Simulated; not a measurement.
Cost and result up the ladder for MoO2(CH3)2 (C2H6MoO2) (11 atoms). Total charge 0; singlet. Geometry: r2SCAN-D4/def2-SVP.

```xyz
11

Mo    0.284   -0.158   -0.722
O     1.379   -1.389   -1.083
O    -0.116    0.687   -2.126
C     1.192    1.170    0.624
H     2.138    1.581    0.237
H     1.403    0.624    1.561
H     0.499    2.006    0.824
C    -1.460   -1.020    0.059
H    -2.150   -0.207    0.347
H    -1.197   -1.622    0.947
H    -1.971   -1.671   -0.669
```

The program on 4 threads of Arm Neoverse V2 on a shared host. Times are rough, and most runs start from the orbitals of an earlier one. ωB97M-V/def2-TZVP serves as the yardstick here, not as an exact answer. Differences are given only for rows in sets of like size (and for xTB, whose basis is part of the method), since another set adds its own error. Binding counts from free atoms at the same level (Mo septet, O triplet, C triplet, H doublet; other spins of the atoms weren't run), without zero-point energy or a counterpoise term.

In the def2 sets Mo takes a core potential, while STO-3G treats all electrons; there is no spin–orbit coupling. LC-ωPBE has ω = 0.4 bohr⁻¹. HSE06 is defined as in plane-wave codes, on full-range PBE exchange.

```csv
level,functions,wall time,binding energy per atom (eV),difference from ωB97M-V/def2-TZVP (eV)
HF/STO-3G,53,0.3 s,3.27,–
PBE-D4/def2-SVP,117,1.1 s,4.31,–
PBE0-D4/def2-SVP,117,1.4 s,4.07,–
PBE-D4/def2-TZVP,200,1.9 s,4.27,0.23
HF/def2-TZVP,200,1.9 s,2.44,-1.60
LC-ωPBE/def2-TZVP,200,2.4 s,4.01,-0.04
PBE0-D4/def2-TZVP,200,2.6 s,4.04,0.00
HSE06-D4/def2-TZVP,200,2.7 s,4.04,0.00
PBE0-D4/def2-TZVPD,248,3.5 s,4.04,0.00
r2SCAN0-D4/def2-TZVP,200,4.3 s,3.92,-0.13
r2SCAN-D4/def2-TZVP (with forces),200,4.5 s,4.11,0.07
ωB97X-V/def2-TZVP,200,7.5 s,4.10,0.05
B97M-V/def2-TZVP,200,8.5 s,4.08,0.03
ωB97M-V/def2-TZVP,200,8.5 s,4.04,0.00
```
